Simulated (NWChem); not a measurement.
System: CHClFNOSi; SMILES F[Si@@]1(Cl)N=CO1

Output (shortened):

```
             Northwest Computational Chemistry Package (NWChem) 7.3.0
             --------------------------------------------------------

 C1  symmetry detected

                             Geometry "geometry" -> ""
                             -------------------------

 Output coordinates in angstroms (scale by  1.889725989 to convert to a.u.)

  No.       Tag          Charge          X              Y              Z
 ---- ---------------- ---------- -------------- -------------- --------------
    1 F                    9.0000     1.85628750    -0.14144596     0.00386284
    2 Si                  14.0000     0.27628833     0.03150187     0.05744833
    3 Cl                  17.0000    -0.57440488    -1.81193995     0.00276056
    4 N                    7.0000    -0.38986607     1.25688033     1.14022216
    5 C                    6.0000    -0.70695086     1.82932585     0.03246587
    6 O                    8.0000    -0.32587747     1.13617258    -1.11718337
    7 H                    1.0000    -1.23195379     2.77146863    -0.12485509

 Effective nuclear repulsion energy (a.u.)     368.4933231072

                                 NWChem DFT Module
                                 -----------------

 Summary of "ao basis" -> "ao basis" (spherical)
 ------------------------------------------------------------------------------
       Tag                 Description            Shells   Functions and Types
 ---------------- ------------------------------  ------  ---------------------
 F                          def2-svp                 6       14   3s2p1d
 Si                         def2-svp                 8       18   4s3p1d
 Cl                         def2-svp                 8       18   4s3p1d
 N                          def2-svp                 6       14   3s2p1d
 C                          def2-svp                 6       14   3s2p1d
 O                          def2-svp                 6       14   3s2p1d
 H                          def2-svp                 3        5   2s1p

            General Information
            -------------------
          SCF calculation type: DFT
          Wavefunction type:  closed shell.
          No. of atoms     :     7
          No. of electrons :    62
           Alpha electrons :    31
            Beta electrons :    31
          Charge           :     0
          Spin multiplicity:     1
          Use of symmetry is: off; symmetry adaption is: off
          Maximum number of iterations: 150
          AO basis - number of functions:    97
                     number of shells:    43
          Convergence on energy requested:  1.00D-06
          Convergence on density requested:  1.00D-05
          Convergence on gradient requested:  5.00D-04

              XC Information
              --------------
                  TPSS metaGGA Exchange Functional  1.000
             TPSS03 metaGGA Correlation Functional  1.000

             Grid Information
             ----------------
          Grid used for XC integration:  medium
          Radial quadrature: Mura-Knowles
          Angular quadrature: Lebedev.
          Tag              B.-S. Rad. Rad. Pts. Rad. Cut. Ang. Pts.
          ---              ---------- --------- --------- ---------
          F                   0.50       49          11.0       434
          Si                  1.10       88          10.0       590
          Cl                  1.00       88          12.0       590
          N                   0.65       49           9.0       434
          C                   0.70       49          10.0       434
          O                   0.60       49           8.0       434
          H                   0.35       45          11.0       434
          Grid pruning is: on
          Number of quadrature shells:   417
          Spatial weights used:  Erf1

      Superposition of Atomic Density Guess
      -------------------------------------

 Sum of atomic energies:       -1014.41399990

      Non-variational initial energy
      ------------------------------

 Total energy =   -1016.664731
 1-e energy   =   -2136.451144
 2-e energy   =     751.293090
 HOMO         =      -0.370725
 LUMO         =       0.010572

     ---------------------------------------------
      Total Density - Mulliken Population Analysis
     ---------------------------------------------

    Atom       Charge   Shell Charges
 -----------   ------   -------------------------------------------------------
    1 F    9     9.54   1.99  1.14  0.78  3.50  2.12  0.00
    2 Si  14    12.38   2.00  1.99  0.78  0.10  5.93  0.78  0.41  0.39
    3 Cl  17    17.34   2.00  1.99  1.22  0.72  5.94  2.13  3.32  0.01
    4 N    7     7.83   1.99  1.11  0.63  2.48  1.60  0.02
    5 C    6     5.26   1.99  0.92  0.23  1.52  0.50  0.09
    6 O    8     8.75   1.99  1.12  0.72  2.99  1.92  0.01
    7 H    1     0.91   0.67  0.22  0.02

   convergence    iter        energy       DeltaE   RMS-Dens  Diis-err
 ---------------- ----- ----------------- --------- --------- ---------
 d= 0,ls=0.0,diis     1  -1017.8062272429 -1.39D+03  2.28D-02  1.31D+00
 d= 0,ls=0.0,diis     2  -1017.4738837966  3.32D-01  1.45D-02  4.64D+00
 d= 0,ls=0.0,diis     3  -1017.9507160037 -4.77D-01  4.71D-03  1.68D-01
 d= 0,ls=0.0,diis     4  -1017.9536034683 -2.89D-03  2.49D-03  1.50D-01
 d= 0,ls=0.0,diis     5  -1017.9690476898 -1.54D-02  7.02D-04  6.33D-03
  Resetting Diis
 d= 0,ls=0.0,diis     6  -1017.9696782460 -6.31D-04  1.84D-04  4.22D-04
 d= 0,ls=0.0,diis     7  -1017.9697273256 -4.91D-05  8.52D-05  2.49D-05
 d= 0,ls=0.0,diis     8  -1017.9697209099  6.42D-06  5.51D-05  9.20D-05
 d= 0,ls=0.0,diis     9  -1017.9697297536 -8.84D-06  1.16D-05  1.49D-06
 d= 0,ls=0.0,diis    10  -1017.9697298614 -1.08D-07  4.62D-06  5.70D-07

         Total DFT energy =    -1017.969729861363
      One electron energy =    -2137.832888840522
           Coulomb energy =      832.467575510592
    Exchange-Corr. energy =      -81.097739638619
 Nuclear repulsion energy =      368.493323107186

 Numeric. integr. density =       62.000001728389

                       DFT Final Molecular Orbital Analysis
                       ------------------------------------

 Vector   29  Occ=2.000000D+00  E=-3.231894D-01
              MO Center= -4.5D-01, -1.5D+00, -1.4D-02, r^2= 2.1D+00
   Bfn.  Coefficient  Atom+Function         Bfn.  Coefficient  Atom+Function
  ----- ------------  ---------------      ----- ------------  ---------------
    43      0.528440  3 Cl px                40      0.403655  3 Cl px
    44     -0.272900  3 Cl py                37      0.234224  3 Cl px
    41     -0.212790  3 Cl py                38     -0.122982  3 Cl py
     5     -0.109736  1 F  py                83     -0.101884  6 O  py
     4     -0.090982  1 F  px                25      0.088050  2 Si px

 Vector   30  Occ=2.000000D+00  E=-2.682440D-01
              MO Center= -3.6D-01,  1.1D+00, -1.9D-02, r^2= 2.1D+00
   Bfn.  Coefficient  Atom+Function         Bfn.  Coefficient  Atom+Function
  ----- ------------  ---------------      ----- ------------  ---------------
    82      0.399596  6 O  px                54      0.346713  4 N  px
    85      0.314194  6 O  px                57     -0.265476  4 N  px
    83      0.221733  6 O  py                55      0.197046  4 N  py
    86      0.173393  6 O  py                68     -0.159432  5 C  px
    58     -0.150593  4 N  py                45     -0.108824  3 Cl pz

 Vector   31  Occ=2.000000D+00  E=-2.564922D-01
              MO Center= -4.1D-01,  1.3D+00,  6.9D-01, r^2= 2.1D+00
   Bfn.  Coefficient  Atom+Function         Bfn.  Coefficient  Atom+Function
  ----- ------------  ---------------      ----- ------------  ---------------
    56      0.426454  4 N  pz                84     -0.333657  6 O  pz
    59     -0.289198  4 N  pz                87     -0.254629  6 O  pz
    53     -0.207928  4 N  s                 55      0.197636  4 N  py
    52     -0.187428  4 N  s                 17      0.155496  2 Si s
    24      0.134683  2 Si pz                54     -0.118698  4 N  px

 Vector   32  Occ=0.000000D+00  E=-6.867930D-02
              MO Center= -5.1D-01,  1.4D+00,  2.6D-01, r^2= 2.2D+00
   Bfn.  Coefficient  Atom+Function         Bfn.  Coefficient  Atom+Function
  ----- ------------  ---------------      ----- ------------  ---------------
    68      0.478594  5 C  px                71      0.478087  5 C  px
    25     -0.348604  2 Si px                57     -0.327414  4 N  px
    54      0.295320  4 N  px                72      0.288630  5 C  py
    69      0.267660  5 C  py                44     -0.170364  3 Cl py
    58     -0.164131  4 N  py                55      0.155822  4 N  py

 Vector   33  Occ=0.000000D+00  E=-1.959350D-02
              MO Center=  2.3D-01, -3.3D-01,  2.7D-01, r^2= 3.5D+00
   Bfn.  Coefficient  Atom+Function         Bfn.  Coefficient  Atom+Function
  ----- ------------  ---------------      ----- ------------  ---------------
    18      0.927114  2 Si s                 17      0.551502  2 Si s
    44     -0.429604  3 Cl py                36     -0.339382  3 Cl s
     3     -0.327518  1 F  s                 16      0.320332  2 Si s
    94     -0.316390  7 H  s                 53     -0.306574  4 N  s
    43     -0.276094  3 Cl px                26     -0.261770  2 Si py

 Vector   34  Occ=0.000000D+00  E= 5.215625D-03
              MO Center=  2.3D-01, -1.7D-01, -2.3D-01, r^2= 3.1D+00
   Bfn.  Coefficient  Atom+Function         Bfn.  Coefficient  Atom+Function
  ----- ------------  ---------------      ----- ------------  ---------------
    27      0.858270  2 Si pz                81      0.527941  6 O  s
    53     -0.471196  4 N  s                 24      0.409692  2 Si pz
    45     -0.280516  3 Cl pz                73      0.278122  5 C  pz
    18     -0.250295  2 Si s                  6      0.206202  1 F  pz
     9     -0.188046  1 F  pz                21     -0.185853  2 Si pz

[...]
```

Level: TPSS/def2-SVP. Structure relaxed at the B3LYP/6-31G* (spherical d) level.

Task: Reconstruct the input file.

Result: Several could match; the one computed here: the input that was run:
```
start job
memory heap 200 mb stack 900 mb global 1100 mb
geometry units angstroms noautoz
  F      1.859982    -0.151278     0.007373
  Si     0.282697     0.046384     0.055138
  Cl    -0.595502    -1.784842     0.037102
  N     -0.366207     1.303601     1.111567
  C     -0.673424     1.857842    -0.008163
  O     -0.301507     1.135574    -1.142790
  H     -1.184053     2.804311    -0.185548
end
basis spherical
  * library def2-svp
end
dft
  xc xtpss03 ctpss03
  iterations 150
  mulliken
end
task dft energy
```
